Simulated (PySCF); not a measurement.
Choosing a molecule for a target property.

All species are isolated and taken at one optimised geometry, non-relativistic unless stated. Electronic properties by PySCF.

The conformers computed, where there is a choice (atom-mapped SMILES and torsion angles):
- `[CH2:1]=[C:2](/[CH:3]=[N:4]/[SiH2:5][PH2:6])[CH2:7][SiH3:8]`: C1–C2–C3–N4 179°, C3–N4–Si5–P6 107°, C1–C2–C7–Si8 -100°, H–P6–Si5–N4 73°, H–P6–Si5–N4 166°
- `[CH3:1][N:2]([CH3:3])[SiH2:4][C:5]#[C:6][SiH2:7][PH2:8]`: C1–N2–Si4–C5 -41°, H–P8–Si7–C6 -46°, H–P8–Si7–C6 47°
- `[CH3:1][CH:2]([CH3:3])[S:4][C@@H:5]1[CH2:6][Si@H:7]1[CH2:8][F:9]`: C1–C2–S4–C5 165°, C2–S4–C5–C6 -67°, C6–Si7–C8–F9 -103°
- `[CH3:1][CH2:2][CH2:3][SiH2:4][C:5]#[C:6][C:7]#[C:8][CH:9]=[O:10]`: C1–C2–C3–Si4 179°, C2–C3–Si4–C5 -58°
- `[F:1][C@H:2]([SiH2:3][CH2:4][Cl:5])[SiH2:6][C:7]([Cl:8])([Cl:9])[Cl:10]`: F1–C2–Si3–C4 172°, C2–Si3–C4–Cl5 -175°, F1–C2–Si6–C7 -148°, C2–Si6–C7–Cl8 -67°

The conformers of `Cl[C@@H]1CC[SiH2]C1` and `P[Si@@H]1[SiH2]CCN[SiH2]1` aren't listed.

Question: Wanted: HOMO–LUMO gap between 5.2 eV and 5.7 eV (PBE0/pcSseg-1) and HOMO energy below -6.8 eV (PBE0/pcSseg-1), at GFN2-xTB geometries. Which candidate meets both?
A. `Cl[C@@H]1CC[SiH2]C1`
B. `CC(C)S[C@@H]1C[Si@H]1CF`
C. `P[Si@@H]1[SiH2]CCN[SiH2]1`
D. `CCC[SiH2]C#CC#CC=O`
E. `CN(C)[SiH2]C#C[SiH2]P`
F. `F[C@H]([SiH2]CCl)[SiH2]C(Cl)(Cl)Cl`
G. `C=C(C[SiH3])/C=N/[SiH2]P`

Answer: G. Computed values:
```
                           species  HOMO–LUMO gap  HOMO energy
                CCC[SiH2]C#CC#CC=O        5.12 eV     -7.84 eV
          C=C(C[SiH3])/C=N/[SiH2]P        5.36 eV     -7.09 eV
             CN(C)[SiH2]C#C[SiH2]P        5.66 eV     -6.44 eV
         P[Si@@H]1[SiH2]CCN[SiH2]1        5.84 eV     -6.58 eV
           CC(C)S[C@@H]1C[Si@H]1CF        6.36 eV     -6.29 eV
F[C@H]([SiH2]CCl)[SiH2]C(Cl)(Cl)Cl        6.87 eV     -8.17 eV
               Cl[C@@H]1CC[SiH2]C1        9.08 eV     -8.29 eV
```

Timing: 7 timed runs behind this (PBE0/pcSseg-1 NMR shielding; inputs of 15 to 22 atoms) took 38 s to 2.1 min of wall time each (median 72 s), on one thread of Arm Neoverse N1 or Arm Neoverse V1. The hosts were shared with other jobs, which can slow a run.
